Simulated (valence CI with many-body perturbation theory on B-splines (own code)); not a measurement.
Results of a calculation; reference values are marked as such.
Run record, Sg93+

Level of theory: configuration interaction combined with many-body perturbation theory (CI+MBPT): three valence electrons over a frozen Dirac-Fock core [Ne], radial functions for each j: 11 s, 11 p, 9 d, 7 f, 5 g, 2 h, 1 i, with the one-electron correlation potential Σ1 (screened to all orders), the two-electron term Σ2, the three-electron term Σ3, Breit, model QED; selected single and double excitations, second order for the rest (own B-spline code, finite nucleus).

Command, and the settings that its task file holds:

```sh
python run_cv.py task.json out
```

```
atom Sg  Z=106  mass_number=269  rms_radius_fm=5.9666
core [Ne]
valence 3s2 3p1
avg = 1
basis = L
breit = 1
cap = 40000
capref = 1200
cscale = 1
de = 0.0
dress = 0
eps = 2e-08
h = 0.27
hh = 1
l2 = 3
lcore = 6
maxit = 60
n2 = 5
natural = 1
nlev = 60
nno = [7, 7, 6, 5, 4, 2, 1]
nroot = 26
nsp = [4, 4, 3, 2, 1, 0, 0]
pt2 = 1
qed = 1
rpa = 1
s1 = 1
s2 = 1
s3 = 1
screen = 1
tol = 2e-05
```

It took 99 s on 1 thread of Arm Neoverse V1 (shared host).

Log. The first blocks belong to the next ion, which gives the ionisation energy. Fields: 2J, parity (1 odd), roots, reference size, generating configurations, candidates as configurations/state functions, variational space P, stored matrix elements, Davidson steps; e2 is the range of second-order energies in hartree. The first line gives the box (bohr), its intervals, the orbitals and the steps of their self-consistent field. Window is the range of levels sought, series limit the energy at which the first omitted orbital would enter, core excitation an estimate of the first excitation out of the core, left out the lowest levels not solved, and shifts from estimates the range by which levels moved from their first estimate, all in cm⁻¹.

```
rmax 1.2 intervals 53 orbitals 81 references ['3s2 3p', '3s2 3d', '3s 3p2', '3s 3p 3d', '3p3'] scf 2 t 0.9
2J=0 par=0 roots 2 ref 20 generators 2 cand 362/362 P 377/377 nnz 0 it 0
2J=0 par=0 roots 2 ref 20 generators 2 cand 5/5 P 380/380 nnz 0 it 0
   second order: generators 4 cand 2/2 e2 -0.00000 -0.00000
2J=0 par=1 roots 2 ref 16 generators 2 cand 314/314 P 310/310 nnz 0 it 0
2J=0 par=1 roots 2 ref 16 generators 2 cand 20/20 P 325/325 nnz 0 it 0
   second order: generators 2 cand 5/5 e2 -0.00000 -0.00000
reference levels 665, estimated 131, window 47158331 1/cm; series limit 107338540, core excitation 135574621
2J=1 par=1 roots 8 ref 65 generators 8 cand 3707/5655 P 3964/5958 nnz 4.5e+06 it 5
2J=1 par=1 roots 8 ref 65 generators 9 cand 1464/2262 P 4604/7008 nnz 6.2e+06 it 4
   second order: generators 10 cand 824/1212 e2 -0.00001 -0.00000
2J=1 par=0 roots 9 ref 57 generators 8 cand 3713/5687 P 4297/6563 nnz 5.5e+06 it 5
2J=1 par=0 roots 9 ref 57 generators 10 cand 1170/1681 P 4855/7428 nnz 7e+06 it 4
   second order: generators 12 cand 612/816 e2 -0.00000 -0.00000
2J=3 par=1 roots 12 ref 101 generators 9 cand 5404/11395 P 3875/7997 nnz 8.5e+06 it 5
2J=3 par=1 roots 12 ref 101 generators 13 cand 2800/5997 P 5482/11731 nnz 1.8e+07 it 5
   second order: generators 14 cand 1193/2263 e2 -0.00001 -0.00000
2J=3 par=0 roots 13 ref 84 generators 9 cand 5422/11390 P 3806/7998 nnz 8.5e+06 it 5
2J=3 par=0 roots 13 ref 84 generators 11 cand 2885/5976 P 5704/12236 nnz 1.9e+07 it 5
   second order: generators 15 cand 987/1738 e2 -0.00001 -0.00000
2J=5 par=0 roots 12 ref 78 generators 9 cand 5998/14168 P 3491/7999 nnz 8.7e+06 it 5
2J=5 par=0 roots 12 ref 78 generators 10 cand 3695/8746 P 5767/13923 nnz 2.6e+07 it 5
   second order: generators 14 cand 2853/7314 e2 -0.00001 -0.00000
2J=5 par=1 roots 11 ref 93 generators 7 cand 6015/14129 P 3499/8000 nnz 8.7e+06 it 5
2J=5 par=1 roots 11 ref 93 generators 10 cand 3640/8721 P 5508/13264 nnz 2.3e+07 it 5
   second order: generators 12 cand 3103/7961 e2 -0.00001 -0.00000
2J=7 par=1 roots 6 ref 66 generators 4 cand 5690/13861 P 3419/7998 nnz 8.9e+06 it 4
2J=7 par=1 roots 6 ref 66 generators 6 cand 3395/8429 P 4800/11636 nnz 1.8e+07 it 4
   second order: generators 9 cand 3496/9986 e2 -0.00001 -0.00001
2J=7 par=0 roots 6 ref 46 generators 4 cand 5673/13839 P 3267/7997 nnz 9.4e+06 it 4
2J=7 par=0 roots 6 ref 46 generators 6 cand 3557/8388 P 4855/12060 nnz 2e+07 it 4
   second order: generators 10 cand 4819/13984 e2 -0.00001 -0.00000
2J=9 par=1 roots 2 ref 33 generators 2 cand 4699/11404 P 2684/5965 nnz 5.2e+06 it 4
2J=9 par=1 roots 2 ref 33 generators 3 cand 3193/7972 P 3482/8031 nnz 9.2e+06 it 4
   second order: generators 3 cand 2395/5906 e2 -0.00002 -0.00001
2J=9 par=0 roots 3 ref 23 generators 3 cand 4689/11439 P 2892/6758 nnz 7.7e+06 it 4
2J=9 par=0 roots 3 ref 23 generators 3 cand 3025/7199 P 3683/8741 nnz 1.2e+07 it 4
   second order: generators 5 cand 3678/10248 e2 -0.00001 -0.00000
left out: unestimated 70324159, estimated 50105077, shifts from estimates -18 to 34
operators 0.8
```

The Davidson iterations converged.

No measured spectrum was set against this ion. As an estimate, large intervals hold to a few tenths of a per cent, small ones and those within an open d or f shell to about a per cent.

- Valence energy: -1899.077 hartree
- Ionisation energy: 16828 eV (NIST: 16800 ± 400 eV (theoretical))
- Reference configurations for the orbitals: 3s2 3p, 3s2 3d, 3s 3p2, 3s 3p 3d, 3p3
- Radial orbitals: 81
- Box radius: 1.219 bohr
- Largest variational space: 13923
- Lowest levels: (3s^2 3p1/2) J=1/2 0.0, (3s 3p1/2^2) J=1/2 308.5, (3s^2 3p3/2) J=3/2 2221.3, (3s 3p1/2 3p3/2) J=3/2 [a] 2476.2, (3s 3p1/2 3p3/2) J=5/2 2506.5, (3s 3p1/2 3p3/2) J=3/2 [b] 2528.0, (3s 3p1/2 3p3/2) J=1/2 2554.7, (3s^2 3d3/2) J=3/2 2605.1, (3s 3p1/2 3d3/2) J=3/2 [a] 2805.7, (3s 3p1/2 3d3/2) J=5/2 2838.4, (3p1/2^2 3p3/2) J=3/2 2843.0, (3s 3p1/2 3d3/2) J=1/2 2886.3, (3s 3p1/2 3d3/2) J=3/2 [b] 2910.9, (3s^2 3d5/2) J=5/2 3005.2 eV

Levels are named by their leading jj configuration (3d3/2^4 stands for four electrons in 3d with j = 3/2), which in mixed levels can hold well under half, so a name can repeat and another be missing. Letters in brackets count levels of one name in rising energy.
